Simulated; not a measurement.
Values are calculated unless marked as measured or tabulated.
Removal energies from the livermorium ion Lv9+, [Rn] 5f14 6d(3/2: 4, 5/2: 3), by Delta-SCF beside the eigenvalue of the level emptied. Level of theory: Dirac Kohn-Sham, PBE, spin-unpolarised, spherical densities, finite nucleus; Fermi nuclear charge, rms radius of each element as measured or else 0.836 A^(1/3) + 0.57 fm (a radial shooting solver on a logarithmic mesh with Libxc functionals). Sub-shells are occupied by j as written (lower j first in brackets).

removed from                              final configuration  Delta-SCF (eV)  -eigenvalue (eV)
6d5/2                            [Rn] 5f14 6d(3/2: 4, 5/2: 2)          144.36            135.87
6d3/2                            [Rn] 5f14 6d(3/2: 3, 5/2: 3)          151.71            142.89
6p3/2         [Hg] 5f14 6p(1/2: 2, 3/2: 3) 6d(3/2: 4, 5/2: 3)          208.95            199.09
5f7/2              [Rn] 5f(5/2: 6, 7/2: 7) 6d(3/2: 4, 5/2: 3)          255.56            241.56

Run times: 5 timed runs behind this needed 0.26 to 0.27 s of wall time each (median 0.26 s), on one thread (processor not recorded).
